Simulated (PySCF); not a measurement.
C3H9BrO2Si (SMILES CCO[SiH](Br)OC), singlet, at a GFN2-xTB geometry, with bond 14-7 at 2.4 times its length.

Input for PySCF:
```python
from pyscf import gto, scf, mcscf
import numpy

mol = gto.M(
    atom='''
Si    0.32124649   -0.76500263   -0.16610761
Br    0.57902735    0.72631846    1.44542991
O     1.20825229   -0.25937290   -1.41178336
C     2.56144661    0.08824493   -1.46181585
O    -1.21228430   -0.89188334   -0.58619084
C    -2.14746305    0.04359582   -1.06403183
C    -3.50946376   -0.61975064   -1.17130093
H     0.62750560   -2.07250242    0.35960942
H     2.75179453    0.54534445   -2.43254683
H     2.81153554    0.79905602   -0.66960177
H     3.18547354   -0.80103700   -1.34957316
H    -1.81906111    0.40921351   -2.04305972
H    -2.19176092    0.89430353   -0.37291712
H    -4.27020119   -1.48021232    1.17123196
H    -4.23780140    0.09580246   -1.54220408
H    -3.45951871   -1.46550457   -1.85231665
''',
    basis='sto-3g',
    verbose=3,
)

mf = scf.RHF(mol)
mf.kernel()
mc = mcscf.CASSCF(mf, 2, 2)
mc.fix_spin_(ss=0.0)
mc.kernel()
occ = numpy.linalg.eigvalsh(mc.fcisolver.make_rdm1(mc.ci, mc.ncas, mc.nelecas))[::-1]
ss = mc.fcisolver.spin_square(mc.ci, mc.ncas, mc.nelecas)[0]
print('natural occupations', occ.round(4), ' <S^2>', round(ss, 4))
```

**Question.** What does this run give for the total energy, natural occupations of the active orbitals, SCF-reference dipole moment, SCF-reference HOMO energy, SCF-reference HOMO-LUMO gap, SCF-reference Mulliken (on the basis functions themselves) charges in atom order?

**Answer.** 
- total energy = -3095.3322 Eh
- natural occupations of the active orbitals = 1.30, 0.70
- SCF-reference dipole moment = 2.53 D
- SCF-reference HOMO energy = -5.56 eV
- SCF-reference HOMO-LUMO gap = 8.11 eV
- SCF-reference Mulliken (on the basis functions themselves) charges in atom order = Si1 1.11, Br2 -0.31, O3 -0.48, C4 -0.05, O5 -0.48, C6 0.02, C7 -0.07, H8 -0.15, H9 0.07, H10 0.06, H11 0.06, H12 0.06, H13 0.06, H14 -0.06, H15 0.06, H16 0.07
